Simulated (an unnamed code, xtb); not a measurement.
One start, two levels: Ge2H6O2 (intended: SMILES [OH][GeH2][GeH2][OH]), torsions set: O1-Ge2-Ge3-O4 = 0 deg, H5-O1-Ge2-Ge3 = 120 deg, Ge2-Ge3-O4-H10 = 0 deg.

```xyz
10

O     -0.9340     1.8473     0.0622
Ge     0.5103     0.8957     0.5183
Ge     0.3331    -1.3079    -0.3990
O     -1.1993    -1.4503    -1.3106
H     -1.3464     2.1014     0.9259
H      0.6018     0.8034     2.0629
H      1.7819     1.5861    -0.0373
H      0.3513    -2.3483     0.7498
H      1.5272    -1.5661    -1.3527
H     -1.6258    -0.5613    -1.2196
```
Charge 0, spin multiplicity 1.

With GFN2-xTB in xtb the first stationary point (very flat minimum (lowest mode 11 cm⁻¹; its symmetry is not resolved)) lies 7.82 kcal/mol below the start; the intended bonds are there; point group C1.

Task: What does PBE0/def2-TZVP, restricted in the unnamed code give from the same start?

Result: The same connectivity: the first stationary point (not proven a minimum (small imaginary modes left: 12i cm⁻¹)) lies 4.27 kcal/mol below the start; the intended bonds are there; point group Cs.
Bonds (Å): O1–Ge2 1.801, O1–H5 0.959, Ge2–Ge3 2.436, Ge2–H6 1.544, Ge2–H7 1.544, Ge3–O4 1.782, Ge3–H8 1.540, Ge3–H9 1.540, O4–H10 0.965; angles (°): Ge2–O1–H5 114.4, O1–Ge2–Ge3 96.0, O1–Ge2–H6 109.0, O1–Ge2–H7 109.0, Ge3–Ge2–H6 116.6, Ge3–Ge2–H7 116.6, H6–Ge2–H7 108.6, Ge2–Ge3–O4 102.5, Ge2–Ge3–H8 113.5, Ge2–Ge3–H9 113.5, O4–Ge3–H8 108.8, O4–Ge3–H9 108.7, H8–Ge3–H9 109.4, Ge3–O4–H10 109.4.  Bonds are judged by distance (1.2 times the sum of covalent radii, 1.32 for bridging hydrogen, 1.5 where pieces are held stiffly; atoms across a flat four-ring of two O, N, S or halogen bridges, and doubly bridged s-block atoms, are not joined).
